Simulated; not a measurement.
Species: the actinium ion Ac18+. Configuration: [Xe] 4f14 5d3.

All-electron calculation, scalar-relativistic Kohn-Sham, r2SCAN, spin-polarised, spherical densities, finite nucleus; open shells are filled with parallel spins first (spin-orbit coupling, left out, can overturn this in heavy ions); meta-GGA in the generalised Kohn-Sham scheme; Fermi nuclear charge, rms radius 5.6697 fm. Program: a radial shooting solver on a logarithmic mesh with Libxc functionals.

Energy parts (hartree):
total: -25585.1700
kinetic: 29686.8352
electron-nucleus: -63457.6578
Hartree: 8617.1047
exchange-correlation: -431.4521

Orbitals (lengths in bohr, moments of r in powers of bohr; <r^-3> diverges for s and p1/2):
| orbital | occ. | eigenvalue (hartree) | <r^-3> | <r^2> |
|---|---|---|---|---|
| 1s down | 1 | -3950.090 | - | 0.0002873 |
| 1s up | 1 | -3950.089 | - | 0.0002873 |
| 2s up | 1 | -741.6831 | - | 0.004309 |
| 2s down | 1 | -741.6437 | - | 0.004309 |
| 2p up | 3 | -625.2427 | 41330 | 0.003791 |
| 2p down | 3 | -625.2103 | 41330 | 0.003791 |
| 3s up | 1 | -195.5017 | - | 0.02755 |
| 3s down | 1 | -195.4942 | - | 0.02755 |
| 3p up | 3 | -162.7584 | 9929 | 0.02921 |
| 3p down | 3 | -162.7479 | 9928 | 0.02920 |
| 3d up | 5 | -132.7937 | 1133 | 0.02429 |
| 3d down | 5 | -132.7685 | 1132 | 0.02429 |
| 4s up | 1 | -58.72852 | - | 0.1279 |
| 4s down | 1 | -58.69865 | - | 0.1280 |
| 4p up | 3 | -47.94422 | 2575 | 0.1478 |
| 4p down | 3 | -47.91881 | 2572 | 0.1478 |
| 4d up | 5 | -36.52867 | 267.0 | 0.1617 |
| 4d down | 5 | -36.49569 | 266.9 | 0.1616 |
| 4f up | 7 | -24.27476 | 58.87 | 0.1635 |
| 4f down | 7 | -24.23509 | 58.97 | 0.1628 |
| 5s up | 1 | -22.26655 | - | 0.5323 |
| 5s down | 1 | -22.09891 | - | 0.5288 |
| 5p up | 3 | -18.77762 | 654.9 | 0.6426 |
| 5p down | 3 | -18.57866 | 664.2 | 0.6386 |
| 5d up | 3 | -14.79132 | 63.04 | 0.8009 |
| 5d down | 0 | -14.56378 | 63.99 | 0.7957 |

The highest occupied level is 5d up at -402.49 eV. The spin density at the nucleus is -64.57 e/bohr^3 (1s -0.64, 2s -20.13, 3s 5.02, 4s 30.27, 5s -79.08).

Timing: the calculation behind this took 0.23 s of wall time on one thread (processor not recorded).
